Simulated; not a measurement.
`B[SiH2]CCl` + H₂O → `O[SiH2]CCl` + BH₃ at 700 K and 1 bar (formal hydrolysis of the Si–B bond).

Isolated molecules relaxed with PBE0-D4/def2-TZVP; ΔE leaves out vibrations. CBS: MP2 limit from def2 TZ/QZ plus the TZ coupled-cluster correction, frozen cores. This one scheme is used for every species. One conformer a species, not always the lowest. Close contacts that the SMILES don't draw, and that count in the energies: Cl···B 2.22 Å in `B[SiH2]CCl`.

```
     species  CCSD(T)/CBS energy (Eh)  H − E (kJ/mol)  S (J/(mol·K))
`B[SiH2]CCl`               -815.27148           247.0          435.4
         H₂O                -76.37941            80.5          218.4
`O[SiH2]CCl`               -865.14075           224.8          426.7
         BH₃                -26.55200            96.5          225.0
```

H − E and S are ideal-gas, rigid-rotor, harmonic terms from PBE0-D4/def2-TZVP, for one conformer and one mirror image of each species. 1 Eh = 2625.50 kJ/mol, R = 8.31446 J/(mol·K).

Q: By hand: ΔE, ΔH, ΔS and ΔG.

A: ΔE = (-865.14075) + (-26.55200) − (-815.27148) − (-76.37941) = -0.04186 Eh = -109.9 kJ/mol. Δ(H − E) = 224.8 + 96.5 − 247.0 − 80.5 = -6.2, so ΔH = -116.1 kJ/mol. ΔS = 426.7 + 225.0 − 435.4 − 218.4 = -2.1 J/(mol·K). ΔG = -116.1 − 700 × (-2.1)/1000 = -114.6 kJ/mol.

Q: By hand: the equilibrium constant, and the temperature at which ΔG would vanish if ΔH and ΔS stayed fixed.

A: log₁₀ K = −ΔG/(RT ln 10) = 8.6. ΔG = 0 at ΔH/ΔS = 55286 K, far beyond where these terms or the molecules hold.

The number of gas molecules stays the same, so ΔS is small and ΔH decides. A doubt of 5 kJ/mol in ΔE shifts log₁₀ K by 0.4 here. Other conformers and mirror images would add mixing entropy, several J/(mol·K) or more a flexible species. Modes under 60 cm⁻¹, often nearly free rotors, make the harmonic entropy too high. These are equilibria of isolated gas molecules and say nothing of rates. Largest T1 diagnostic: 0.011 (customary marks: 0.02 for closed shells, 0.045 for open ones).

Wall times of runs on species here (3 to 10 atoms): PBE0-D4/def2-TZVP relaxation (4 runs), 0.8 to 49 s each; PBE0-D4/def2-TZVP vibrational analysis (4 runs), 0.8 s to 2.9 min each. They ran on 2 threads of Arm Neoverse V1 or Arm Neoverse V2 (where recorded). Some hosts were shared, and the program was a development build.
